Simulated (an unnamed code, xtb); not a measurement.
## CH9FSi3: which of two isomers lies lower

We compare a, `C[SiH2][SiH2][SiH2]F`, a singlet, with b, `C[Si](F)([SiH3])[SiH3]`, a singlet. Both are isolated molecules in the gas phase, relaxed with r2SCAN-D4/def2-SVP; each stands in its lowest conformer found.

Problem. Estimate which is lower in electronic energy at CCSD(T)/def2-SVP + ΔMP2/def2-TZVPP, and by roughly how much.

Solution. Too close to call at this level: CCSD(T)/def2-SVP + ΔMP2/def2-TZVPP gives E(b) − E(a) = +0.32 kcal/mol.

How the difference moves with the method:

| level | geometry | E(b) − E(a) (kcal/mol) | departure from the last row (kcal/mol) | job, with rough time for the two |
| --- | --- | --- | --- | --- |
| r2SCAN-D4/def2-SVP | r2SCAN-D4/def2-SVP | +0.60 | +0.28 | optimisation, 65 s |
| HF/def2-SVP | r2SCAN-D4/def2-SVP | +1.12 | +0.80 | part of the CCSD(T) run |
| MP2/def2-SVP | r2SCAN-D4/def2-SVP | +1.72 | +1.40 | part of the CCSD(T) run |
| CCSD(T)/def2-SVP | r2SCAN-D4/def2-SVP | +1.36 | +1.04 | single point |
| CCSD(T)/def2-SVP + ΔMP2/def2-TZVPP | r2SCAN-D4/def2-SVP | +0.32 |  | single point, 52 s |

As drawn, both hold the same kinds of bond in the same numbers.

The largest departure from CCSD(T)/def2-SVP + ΔMP2/def2-TZVPP is that of MP2/def2-SVP, 1.40 kcal/mol. Levels run at GFN2-xTB geometries aren't shown. The last row adds to CCSD(T) the change of the MP2 difference between the two basis sets, here −1.04 kcal/mol.

With thermal terms from frequencies at re-optimised GFN2-xTB minima (ideal gas, soft modes damped towards free rotors, one conformer each, 298.15 K, 1 atm): on the last row, ΔE + ΔZPE = −0.30, ΔH = +0.20, ΔG = −0.94 kcal/mol.

The correlated steps freeze 17 core orbitals. Run with the unnamed code, xtb 6.7.1; the last row on 2 threads of Intel(R) Xeon(R) Processor @ 2.70GHz on a shared host.

Wall-clock times with 14 atoms in the input: unnamed code (10 runs), 0.31 to 43 s each. They ran on 2 threads of Intel Xeon at 2.7 GHz. The machines were shared with other jobs. The unnamed code was a development build.
